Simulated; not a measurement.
Born–Oppenheimer molecular dynamics of C2H8FIn (12 atoms, charge 0, multiplicity 1). It starts at the highest image of a converged band, a first-order saddle point between two minima.

Theory: UKS PBE0-D4/def2-mTZVP.

```json
{
 "ensemble": "NVE (velocity Verlet)",
 "time step": "0.5 fs",
 "steps asked": "198",
 "starting velocities drawn for": "300 K",
 "seed": "5337"
}
```

First frame:

```xyz
12
Properties=species:S:1:pos:R:3
In -0.002 0.040 0.040
H 1.327 0.640 1.448
C 0.206 1.388 -1.604
C -1.363 -1.289 1.011
H 1.845 -0.108 0.997
F 2.014 -0.983 0.207
H -0.486 1.150 -2.412
H 1.228 1.324 -1.978
H 0.021 2.413 -1.280
H -1.964 -0.752 1.747
H -0.790 -2.060 1.526
H -2.037 -1.762 0.297
```

Q: What does the run give?

A: All steps were run.

- steps done: 198
- time covered: 99 fs
- mean temperature over the second half: 647 K
- spread of the potential energy over the second half: 9.8 meV per atom
- mean potential energy of the second half above the start: -37.3 meV per atom

The conserved energy stayed within 0.17 meV per atom of its start (net change 0.11 meV per atom), so the integration is sound. The kinetic energy rose, since the run started high on the potential surface and went downhill. It ends in pieces (C2H6FIn + H2), so much of that is their flight and rotation, not heat. A run of 0.099 ps of so small a system gives no equilibrium averages. The orbitals were unrestricted but ended closed-shell.

Q: What happens to the structure?

A: Between its relaxed ends the band would form In1–F6, H2–H5 and break In1–H2, H5–F6. These pairs go: In1–F6 2.27 → 2.05 Å, H2–H5 1.02 → 0.79 Å, In1–H2 2.03 → 6.64 Å, H5–F6 1.19 → 6.67 Å. In the last frame they stand as after the step (other bonds may differ from the relaxed reactants and products). Also parted: In1–H5 2.09 → 6.55 Å. It ends as C2H6FIn + H2. Pairs count as bonded within 1.25 times the sum of covalent radii (0.12 Å more for H–H). Another seed would give other details.

Q: How do temperature and energy run in time?

A: 
```csv
time (fs),T (K),potential energy less start (eV),conserved less start (meV/atom)
0,300,0.000,0.00
8,166,0.175,0.15
16,280,0.026,0.04
24,555,-0.329,0.07
32,766,-0.603,-0.03
40,707,-0.525,0.07
48,574,-0.354,0.00
56,681,-0.492,0.04
64,761,-0.595,0.06
72,620,-0.412,0.15
80,581,-0.362,0.11
88,596,-0.381,0.11
96,687,-0.500,0.08
```

Run time: 17 min on 4 threads of Arm Neoverse N1 (shared host), peak memory 0.39 GiB.
